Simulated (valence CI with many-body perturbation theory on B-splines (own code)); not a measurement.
# Energy levels of Md²⁷⁺

Computed by valence CI with perturbative core correlation (CI+MBPT): six valence electrons over a frozen Dirac-Fock core [Xe] 4f14, radial functions for each j: 7 s, 7 p, 8 d, 6 f, 4 g, 1 h, with the one-electron correlation potential Σ1 (screened to all orders), the two-electron term Σ2, the three-electron term Σ3, Breit, model QED; selected single and double excitations, second order for the rest, scaled by the run's own slope (own B-spline code, finite nucleus).

No measured spectrum was set against this ion. As an estimate, large intervals hold to a few tenths of a per cent, small ones and those within an open d or f shell to about a per cent. Not all symmetries were solved, so the list stops early. Among the levels kept, up to 530 cm⁻¹ of a level comes from second order outside the variational space, and about a tenth of that is noise between levels of different J, which matters for small intervals. Only levels of the ground parity were solved; by the run's estimate the other parity begins above the list, which can be wrong where configurations are misplaced.

Levels 1 to 5 of 5, with energies above the lowest level, (5d3/2^4 5d5/2^2) J=4. "Leading %" is the weight of the configuration and term that name the level; weights of strongly mixed levels are sums over their largest components and can fall short. In the jj column 3d3/2^4 stands for four electrons in 3d with j = 3/2.

```tsv
No.	Configuration	Term	J	E (cm⁻¹)	Leading %	Second component	Leading jj	g
1	5d6	3F	4	0.0	41	30 % 5d6 5D	5d3/2^4 5d5/2^2 (97 %)	1.244
2	5d6	3P	2	14993	38	22 % 5d6 3D	5d3/2^4 5d5/2^2 (97 %)	1.262
3	5d6	3P	0	52674	55	29 % 5d6 1S	5d3/2^4 5d5/2^2 (94 %)	
4	5d6	5D	3	139360	61	24 % 5d6 3F	5d3/2^3 5d5/2^3 (97 %)	1.350
5	5d6	5D	4	143210	45	22 % 5d6 3H	5d3/2^3 5d5/2^3 (97 %)	1.186
```

The ionisation energy to 5d5 2D_5/2 of the next ion comes out as 795.42 eV (NIST: 794 ± 4 eV (theoretical)). All 5 levels together are meant to be complete up to 149210 cm⁻¹.

Time and hardware: the calculation behind this took 36 min on one thread of Intel Xeon at 2.3 GHz. The host was shared with other jobs, which can slow a run.
